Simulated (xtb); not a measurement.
xtb input (GFN2-xTB):

```bash
xtb mol.xyz --gfn 2 --sp --chrg 1 --uhf 3
```
mol.xyz:
```
2

Ta    -0.00000000    -0.00000000    -0.20036143
F      0.00000000     0.00000000     1.62515383
```

End of the output:

```
         :::::::::::::::::::::::::::::::::::::::::::::::::::::
         ::                     SUMMARY                     ::
         :::::::::::::::::::::::::::::::::::::::::::::::::::::
         :: total energy              -6.098041479924 Eh    ::
         :: gradient norm              0.064019952003 Eh/a0 ::
         :: HOMO-LUMO gap              0.283136507737 eV    ::
         ::.................................................::
         :: SCC energy                -6.103505376430 Eh    ::
         :: -> isotropic ES            0.167191531992 Eh    ::
         :: -> anisotropic ES          0.001124365922 Eh    ::
         :: -> anisotropic XC          0.002640437487 Eh    ::
         :: -> dispersion             -0.000426368592 Eh    ::
         :: repulsion energy           0.005463896506 Eh    ::
         :: add. restraining           0.000000000000 Eh    ::
         :: total charge               1.000000000001 e     ::
         :::::::::::::::::::::::::::::::::::::::::::::::::::::

           -------------------------------------------------
          |                Property Printout                |
           -------------------------------------------------

    * Orbital Energies and Occupations

         #    Occupation            Energy/Eh            Energy/eV
      -------------------------------------------------------------
         1        2.0000           -1.1670206             -31.7562
         2        2.0000           -0.8744191             -23.7942
         3        2.0000           -0.8377036             -22.7951
         4        2.0000           -0.8377036             -22.7951
         5        1.0000           -0.7848563             -21.3570
         6        0.9958           -0.6214765             -16.9112
         7        0.9958           -0.6214765             -16.9112 (HOMO)
         8        0.0042           -0.6110714             -16.6281 (LUMO)
         9        0.0042           -0.6110714             -16.6281
        10                         -0.5646757             -15.3656
        11                         -0.3416609              -9.2971
        12                         -0.3416609              -9.2971
        13                          0.1426627               3.8820
      -------------------------------------------------------------
Note: The following floating-point exceptions are signalling: IEEE_DENORMAL
normal termination of xtb
                  HL-Gap            0.0104051 Eh            0.2831 eV
             Fermi-level           -0.7136186 Eh          -19.4186 eV

     #   Z          covCN         q      C6AA      α(0)
     1  73 Ta       0.660     0.968   865.888    75.821
     2   9 F        0.660     0.032     9.115     3.564

 Mol. C6AA /au·bohr⁶  :       1017.954472
 Mol. C8AA /au·bohr⁸  :     162287.323302
 Mol. α(0) /au        :         79.384386

Wiberg/Mayer (AO) data.
largest (>0.10) Wiberg bond orders for each atom

 ---------------------------------------------------------------------------
     #   Z sym  total        # sym  WBO       # sym  WBO       # sym  WBO
 ---------------------------------------------------------------------------
     1  73 Ta   1.420 --     2 F    1.420
     2   9 F    1.420 --     1 Ta   1.420
 ---------------------------------------------------------------------------

Topologies differ in total number of bonds
Writing topology from bond orders to xtbtopo.mol

molecular dipole:
                 x           y           z       tot (Debye)
 q only:        0.000       0.000      -0.268
   full:        0.000       0.000      -0.789       2.006
molecular quadrupole (traceless):
                xx          xy          yy          xz          yz          zz
 q only:       -0.220       0.000      -0.220       0.000       0.000       0.441
  q+dip:       -0.238       0.000      -0.238       0.000       0.000       0.475
   full:       -1.595       0.000      -1.595      -0.000      -0.000       3.191

           -------------------------------------------------
          | TOTAL ENERGY               -6.098041479924 Eh   |
          | GRADIENT NORM               0.064019952003 Eh/α |
          | HOMO-LUMO GAP               0.283136507737 eV   |
           -------------------------------------------------

------------------------------------------------------------------------
------------------------------------------------------------------------
 total:
 SCF:
```
